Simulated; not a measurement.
All-electron atom: Cm3+ in [Rn] 5f(up 3.5, down 3.5) (fractional occupations, a model configuration).

Method: scalar-relativistic Kohn-Sham, BLYP, spin-polarised, spherical densities, finite nucleus; Fermi nuclear charge, rms radius 5.8153 fm; computed with a radial shooting solver on a logarithmic mesh with Libxc functionals.

Energy parts (hartree):
part                       energy
total                 -31199.1340
kinetic                37333.9363
electron-nucleus      -79469.3901
Hartree                11446.6238
exchange-correlation    -510.3041

Orbitals (lengths in bohr, moments of r in powers of bohr):
1s: occ. 2; eigenvalue (hartree) -4730.989; <r^2> 0.0002317; <r> 0.01280
2s: occ. 2; eigenvalue (hartree) -900.2115; <r^2> 0.003441; <r> 0.05371
2p: occ. 6; eigenvalue (hartree) -736.9126; <r^2> 0.003148; <r> 0.05064
3s: occ. 2; eigenvalue (hartree) -231.1677; <r^2> 0.02205; <r> 0.1387
3p: occ. 6; eigenvalue (hartree) -186.2780; <r^2> 0.02404; <r> 0.1439
3d: occ. 10; eigenvalue (hartree) -149.7393; <r^2> 0.02009; <r> 0.1312
4s: occ. 2; eigenvalue (hartree) -61.10211; <r^2> 0.1008; <r> 0.2989
4p: occ. 6; eigenvalue (hartree) -46.45777; <r^2> 0.1190; <r> 0.3238
4d: occ. 10; eigenvalue (hartree) -32.56410; <r^2> 0.1291; <r> 0.3351
4f: occ. 14; eigenvalue (hartree) -18.16109; <r^2> 0.1250; <r> 0.3275
5s: occ. 2; eigenvalue (hartree) -14.60142; <r^2> 0.4202; <r> 0.6132
5p: occ. 6; eigenvalue (hartree) -9.97030; <r^2> 0.5376; <r> 0.6922
5d: occ. 10; eigenvalue (hartree) -5.32289; <r^2> 0.7346; <r> 0.8044
5f: occ. 7; eigenvalue (hartree) -1.12099; <r^2> 1.749; <r> 1.201
6s: occ. 2; eigenvalue (hartree) -2.93076; <r^2> 2.006; <r> 1.341
6p: occ. 6; eigenvalue (hartree) -1.81825; <r^2> 3.069; <r> 1.654

The highest occupied level is 5f at -30.504 eV. The electron density at the nucleus is 9.655e+06 e/bohr^3 (large components only).

Time and hardware: the calculation behind this took 0.46 s of wall time on one thread (processor not recorded).
